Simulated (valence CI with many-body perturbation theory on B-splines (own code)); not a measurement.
**Rg⁴⁶⁺ in brief**

Calculated by valence CI with perturbative core correlation (CI+MBPT): five valence electrons over a frozen Dirac-Fock core [Kr] 4d10 4f14, a basis of 9 s, 9 p, 8 d, 6 f, 3 g, 1 h functions for each j, with the one-electron correlation potential Σ1 (screened to all orders), the two-electron term Σ2, the three-electron term Σ3, Breit, model QED; selected single and double excitations, second order for the rest, scaled by the run's own slope (own B-spline code, finite nucleus).

No measured spectrum was set against this ion. As an estimate, large intervals hold to a few tenths of a per cent, small ones and those within an open d or f shell to about a per cent. The list stops below the first excitations out of the core. The start configuration was taken from a lighter ion of the sequence.

Levels are named by their leading jj configuration (3d3/2^4 stands for four electrons in 3d with j = 3/2), which in mixed levels can hold well under half, so a name can repeat and another be missing.

Rates and lifetimes use the calculated energies. Strong lines usually hold to 10 to 20 %, long lifetimes can be off by a factor of two.

What is the ground level?

(5s^2 5p1/2^2 5p3/2) J=3/2, composition 49 % 5s2 5p3 2P° + 27 % 5s2 5p3 2D° + 23 % 5s2 5p3 4S°, g = 1.338.

Among levels below 2945600 cm⁻¹, which E1 lines absorb most strongly from the ground level?

to (5s^2 5p1/2^2 5d5/2) J=5/2 at 5.768 nm, f = 0.591; to (5s 5p1/2^2 5p3/2^2) J=5/2 at 3.470 nm, f = 0.201; to (5s^2 5p1/2^2 5d3/2) J=3/2 at 7.449 nm, f = 0.0470.

Where does the other parity begin?

At (5s^2 5p1/2^2 5d3/2) J=3/2, 1342500 cm⁻¹.

Name the longest-lived excited levels whose lifetime is computed, and their main decay.

(5s^2 5p1/2 5p3/2^2) J=5/2 at 2024600 cm⁻¹ lives 12.8 ns, mostly by E2 to (5s^2 5p1/2^2 5p3/2) J=3/2.

What is the ionisation energy?

1912.3 eV.

How well does LS coupling describe the low levels?

Among the lowest 7 levels the leading LS term, summed over configurations, holds 64 % on average. For single configurations the figures are 64 % in LS and 99 % in jj coupling. Terms mix most in the J = 5/2 level at 1733800 cm⁻¹, where the leading one holds 36 %.

Time and hardware: the run behind this took 68 s on one thread of Intel Xeon 6975P-C (Granite Rapids). The host was shared with other jobs.
